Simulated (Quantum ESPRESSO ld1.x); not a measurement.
At, configuration [Xe] 4f14 5d8 6s2 6p5 7p2 (not the ground configuration). Calculated with ld1.x of Quantum ESPRESSO 7.5: Dirac Kohn-Sham, PBE, spin-unpolarised, spherical densities, point nucleus; open shells fill j = l - 1/2 first.

Radial electron density D(r) = 4 pi r^2 rho(r):

r (bohr)  D(r) (e/bohr)
0.002615          52.58
0.003093          63.06
0.003659          74.51
0.004294          85.96
0.005079          97.94
0.006008          109.0
0.007051          117.8
0.00834           124.2
0.009866          126.9
0.01158           125.7
0.0137            121.4
0.0162            115.9
0.01901           112.2
0.02249           113.1
0.02661           121.0
0.03122           134.2
0.03693           149.7
0.04369           160.0
0.05127           159.6
0.06065           148.4
0.07174           134.0
0.08419           128.2
0.09959           135.9
0.1178            149.7
0.1394            151.8
0.1635            134.0
0.1935            105.5
0.2289            89.57
0.2686            94.29
0.3177            104.7
0.3758            99.35
0.441             77.47
0.5217            51.90
0.6171            36.48
0.7242            30.48
0.8567            25.91
1.013             19.57
1.189             13.51
1.407             9.243
1.664             6.960
1.953             5.396
2.31              3.689
2.733             2.102
3.207             1.074
3.794            0.5723
4.488            0.4520
5.309            0.4469
6.23             0.3995
7.369            0.2785
8.718            0.1448
10.23           0.05967
12.1            0.01757
14.32          0.003640
16.8          0.0005612

D(r) has 5 maxima, at r = 0.0101, 0.0470, 0.131, 0.331, 5.02 bohr, and minima at 0.0203, 0.0835, 0.236, 4.78 bohr, inside which lie 2.05, 10.99, 30.09, 83.46 electrons.

Time and hardware: the run behind this took 2.1 s (wall time) on one thread (processor not recorded).
